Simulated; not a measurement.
A set of 12 reactions (hydrolysis), with CCSD(T)/CBS values in kJ/mol:

```tsv
reaction	ΔE
`SC1=CC1` + H₂O → `OC1=CC1` + H₂S	42.6
`[SiH3]C[SiH2][SeH]` + H₂O → `OC[SiH2][SeH]` + SiH₄	125.5
`FC1BN1` + H₂O → `OC1BN1` + H–F	7.3
`C=[C](S)[AlH][OH]` + H₂O → `[OH][AlH][OH]` + `C=CS`	-119.2
`F[B](F)[AlH2]` + H₂O → `[OH][AlH2]` + `FBF`	-173.2
`CBCC(O)=S` + H₂O → `CBCO` + `OC=S`	93.2
`CC[BH][SnH3]` + H₂O → `CCBO` + `[SnH4]`	-140.6
`CC1=CC(C(F)(F)F)=[O+][Ti-]([OH])([Cl])([Cl])[O]1` + H₂O → `CC1=CC(C(F)(F)F)=[O+][Ti-]([OH])([OH])([Cl])[O]1` + HCl	21.5
`CN[SiH2][AlH2]` + H₂O → `CN[SiH2]O` + `[AlH3]`	-115.6
`FC=[Se]` + H₂O → `OC=[Se]` + H–F	-27.2
`O[Si](F)(Cl)O[SiH3]` + H₂O → `O[Si](O)(F)Cl` + `O[SiH3]`	21.9
`N[SiH](O)Br` + H₂O → `N[SiH](O)O` + HBr	-4.8
```

Gas-phase electronic energies from the program, PBE0-D4/def2-TZVP geometries. CBS: MP2 limit from def2 TZ/QZ plus the TZ coupled-cluster correction, frozen cores. This one scheme is used for every species. DFT in def2-TZVPP. B3LYP here is the variant with VWN-RPA as its local correlation; programs differ in this. Elements past krypton have def2 core potentials. For Br, Se, Sn, Ti outer-core shells are correlated without core-valence functions, which leaves a few kJ/mol of doubt a bond. Scalar relativity is left out up to krypton. One conformer a species, not always the lowest.

Task: Give the mean, mean absolute and largest difference (level minus CCSD(T)/CBS, kJ/mol) for: PBE-D4, ωB97M-V, B2PLYP, PBE, PBE0, B3LYP, HF/def2-TZVPP, MP2/def2-TZVPP, SCS-MP2/def2-TZVPP, CCSD/def2-TZVPP, CCSD(T)/def2-TZVPP, HF/def2-QZVPP, HF/CBS(def2), CCSD/CBS(def2). (Estimate.)

Result: the program gave:
```
             level   mean  mean absolute  largest
            PBE-D4    0.4            7.8     20.4
           ωB97M-V   -5.7            6.9    -15.6
            B2PLYP   -7.9            8.7    -17.1
               PBE   -2.5            9.2     18.3
              PBE0   -2.6            7.0     11.9
             B3LYP   -9.9           11.6    -24.6
     HF/def2-TZVPP  -13.8           15.4    -27.6
    MP2/def2-TZVPP   -2.7            5.1    -13.1
SCS-MP2/def2-TZVPP   -6.1            6.1    -13.9
   CCSD/def2-TZVPP   -5.7            6.0    -10.9
CCSD(T)/def2-TZVPP   -4.1            4.2     -9.9
     HF/def2-QZVPP  -13.6           15.3    -27.2
      HF/CBS(def2)  -13.6           15.3    -27.2
    CCSD/CBS(def2)   -1.6            1.8     -3.8
```

The largest T1 diagnostic in the set is 0.021, for `CC1=CC(C(F)(F)F)=[O+][Ti-]([OH])([Cl])([Cl])[O]1` (customary mark 0.02).

CCSD(T)/CBS is a level of theory with its own doubt, and the functionals carry their triple-zeta basis error, so these figures describe this set and don't rank the functionals.

Wall-clock times of runs on species here (2 to 20 atoms): PBE0-D4/def2-TZVPP single point (36 runs), 0.15 to 5.5 s each on 2 to 11 threads, plus one NVIDIA H100 GPU for 3 of the runs; wB97M-V/def2-TZVPP single point (36 runs), 0.55 to 19 s each on 2 to 11 threads, plus one NVIDIA H100 GPU for 3 of the runs; CCSD(T)/def2-QZVPP single point (15 runs), 0.75 s to 5.6 min each on 2 to 4 threads, plus one NVIDIA H100 GPU for 3 of the runs; PBE0-D4/def2-TZVP vibrational analysis (29 runs), 0.8 s to 4.2 min each on 2 to 4 threads. They ran on various AMD EPYC, Arm Neoverse and Intel Xeon processors (where recorded). Some hosts and some GPUs were shared with other jobs. The program was a development build.
